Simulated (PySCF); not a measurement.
Radial density of Rn⁷⁵⁺ (radon, charge +75)

UHF, [Ne] 3s1, 2S determinant. Calculation: PySCF 2.14, in an even-tempered Gaussian basis (16 s from 25 bohr⁻², ratio 2.5; 10 p from 33 bohr⁻², ratio 2.5; 4 d from 120 bohr⁻², ratio 2.7; 4 f from 180 bohr⁻², ratio 2.7); the non-relativistic Hamiltonian (point nucleus).

```tsv
r (bohr)	4πr²ρ (e/bohr)	4πr²(ρα − ρβ)
0.000266	0.3832	0.0054
0.000447	1.051	0.0148
0.000751	2.821	0.0398
0.00126	7.309	0.1029
0.00213	17.83	0.2494
0.00358	39.33	0.5392
0.00601	73.33	0.9431
0.0101	104.1	1.0628
0.0170	101.7	0.3246
0.0286	92.72	0.4128
0.0481	125.6	2.9416
0.0810	76.87	0.1269
0.136	14.35	6.6396
0.229	3.548	3.5051
0.385	0.06135	0.0613
```

A non-relativistic calculation at this Z misses sizeable relativistic shifts. Spin-orbit coupling, which splits the p, d and f shells strongly at this Z, is absent.
